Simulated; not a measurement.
Problem. Charge is removed step by step from the 4p level of the silver ion Ag+, starting from [Kr] 4d10. Level of theory: scalar-relativistic Kohn-Sham, r2SCAN, spin-unpolarised, spherical densities, finite nucleus; meta-GGA in the generalised Kohn-Sham scheme; Fermi nuclear charge, rms radius 4.5454 fm (a radial shooting solver on a logarithmic mesh with Libxc functionals). At the starting occupation the eigenvalue is -68.505 eV. Estimate the energy to remove one whole electron from this level, the eigenvalue at the end, and how far E(n) bends from a straight line.

Solution. Delta-SCF 76.113 eV; final eigenvalue -84.122 eV; the deviation from the straight line is -1.954 eV at 0.5 electron removed, the largest on the grid computed. Slater's transition state (half an electron removed) gives 76.068 eV. Integrating minus the eigenvalue over the occupation (Janak's theorem) gives 76.149 eV. In this scalar-relativistic scheme the density is built from large components alone, so the theorem holds only approximately. The mean slope of the eigenvalue, de/dn, is 15.6 eV per electron.

Timing: 5 timed runs behind this needed 0.08 to 0.09 s of wall time each (median 0.08 s), on one thread of Arm Neoverse V2. The hosts were shared with other jobs, which can slow a run.
